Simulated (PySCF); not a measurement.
# Orbital energies, ionisation energy and electron affinity

Species: In(TeMe2)H3, C2H9InTe.
Structure used (PBE0-D3(BJ)/def2-SVP), in Å, numbered top down from 1:
```
atom  x, y, z in Å
In1    0.640    0.904   -2.070
Te2    0.580    0.759    0.936
C3     0.988   -1.348    0.989
C4    -1.552    0.524    0.994
H5     0.468   -1.821    0.147
H6     0.659   -1.762    1.950
H7     2.073   -1.474    0.876
H8    -1.852   -0.138    0.172
H9    -1.851    0.115    1.967
H10   -1.994    1.519    0.850
H11    2.360    0.871   -2.325
H12   -0.238    2.396   -2.250
H13   -0.250   -0.597   -2.214
```

Level: CAM-B3LYP/def2-SVPD (PySCF). Frontier orbitals with their largest atomic shares (Löwdin; up to four atoms above 4 %):

```tsv
orbital	ε (eV)	main atoms
HOMO−3	-10.33	Te2 52 %, C3 16 %, C4 16 %, In1 5 %
HOMO−2	-8.78	In1 41 %, H12 28 %, H11 26 %
HOMO−1	-8.75	In1 39 %, H13 33 %, H11 12 %, H12 10 %
HOMO	-8.16	?
LUMO	-0.24	Te2 62 %, C3 11 %, C4 11 %, In1 5 %
LUMO+1	0.22	Te2 50 %, In1 20 %, C4 5 %, C3 5 %
LUMO+2	0.44	Te2 64 %, In1 12 %, C3 7 %, C4 7 %
```

Q: What vertical ionisation energy does ΔSCF give, and how far is −ε(HOMO) from it?

A: ΔSCF: 8.88 eV (857 kJ/mol; threshold wavelength 140 nm); ⟨S²⟩ of the doublet left behind is 0.755, against 0.75 for a pure doublet. −ε(HOMO) is 8.16 eV, 0.72 eV below it. For the exact functional −ε(HOMO) would equal the first vertical ionisation energy; CAM-B3LYP (range-separated hybrid) falls short of its own ΔSCF value by 8 %.

Q: On which atoms does the HOMO lie?

A: Te2 (tellurium bonded to 2 C and In) 62 %, In1 (indium bonded to Te and 3 H) 14 %, C3 (carbon bonded to Te and 3 H) 7 %, C4 (carbon bonded to Te and 3 H) 7 %, so more than half of it is on one atom. The HOMO−1 lies 0.59 eV lower.

Q: And the vertical electron affinity, the fundamental gap, Mulliken's electronegativity and the hardness (with the factor ½)?

A: EA = -0.28 eV by ΔSCF (−ε(LUMO) = 0.24 eV); a negative value means that the added electron isn't bound at this geometry and level, and the number then depends on the basis. IE − EA = 9.16 eV against an orbital gap of 7.92 eV; (IE + EA)/2 = 4.30 eV; (IE − EA)/2 = 4.58 eV.

Q: With α = 113.4 au, estimate the like-pair dispersion coefficient by London's formula C6 = (3/4)α²I.

A: I = 0.3263 Eh, so C6 ≈ 3150 au, a rough estimate.

Q: What kinetic energy would electrons from this vertical process carry with He I light (21.218 eV)?

A: 21.22 − 8.88 = 12.34 eV.

Q: What total energies stand behind the ΔSCF value?

A: E(N) = -539.59207 Eh and E(N − 1) = -539.26573 Eh at the same geometry, 0.32634 Eh apart. With one more electron, E(N + 1) = -539.58164 Eh.

Q: Shift the occupied levels rigidly so that −ε(HOMO) equals the ΔSCF value. What binding energies result?

A: The shift is +0.72 eV: HOMO 8.88, HOMO−1 9.47, HOMO−2 9.50, HOMO−3 11.05 eV. A rigid shift is only a rough guide to the deeper ionisations.

Geometry: PBE0-D3(BJ)/def2-SVP; no solvent, vibrations or thermal averaging. Atoms past krypton carry effective core potentials; spin–orbit coupling is left out.

These values come from a run that also computed excited states and ΔSCF ions. Hardware: one thread of an Arm Neoverse N1, shared host. Cost: 6.1 min (grids of density and orbitals included), 1.1 GiB resident at most.
